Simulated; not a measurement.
Isolated molecules relaxed with PBE0-D4/def2-TZVP; ΔE leaves out vibrations. CBS: MP2 limit from def2 TZ/QZ plus the TZ coupled-cluster correction, frozen cores. Functionals use def2-TZVPP. B3LYP here is the variant with VWN-RPA as its local correlation; programs differ in this. Each species was taken in one conformer, which may not be the lowest.

Reaction (redistribution): `F[SiH2][CH2][AlH2]` + `[SiH3]OCS` → `F[SiH2][SiH3]` + `[AlH2][CH2]OCS`

```tsv
level	ΔE (kJ/mol)	difference from CCSD(T)/CBS
PBE-D4	175.0	-31.9
PBE0-D4	187.7	-19.2
ωB97X-V	196.3	-10.6
ωB97M-V	207.0	0.1
B2PLYP	205.1	-1.8
PBE	175.0	-31.9
r2SCAN	198.5	-8.4
PBE0	187.7	-19.2
B3LYP	195.1	-11.8
HF/def2-TZVPP	218.6	11.7
SCS-MP2/def2-TZVPP	216.1	9.2
CCSD/def2-TZVPP	207.2	0.3
CCSD(T)/def2-TZVPP	204.4	-2.5
HF/def2-QZVPP	220.8	13.9
MP2/CBS(def2)	222.3	15.4
CCSD/CBS(def2)	209.8	2.9
CCSD(T)/CBS	206.9	0
```

Largest T1 diagnostic among the species: 0.012.

From PBE to PBE0 (25 % exact exchange), in def2-TZVPP and without D4, ΔE moves by +12.7 kJ/mol.

CCSD(T)/CBS has its own doubt, a few kJ/mol and more with outer-core shells, so smaller differences from it don't rank the levels.

Wall-clock times of runs on species here (8 to 12 atoms): PBE-D4/def2-TZVPP single point (4 runs), 1.4 to 3.8 s each on 2 to 4 threads; PBE0-D4/def2-TZVP vibrational analysis (3 runs), 40 s to 2.9 min each on 2 threads. They ran on Arm Neoverse V1 or Intel Xeon Platinum 8581C (where recorded). Some hosts were shared with other jobs. The program was a development build.
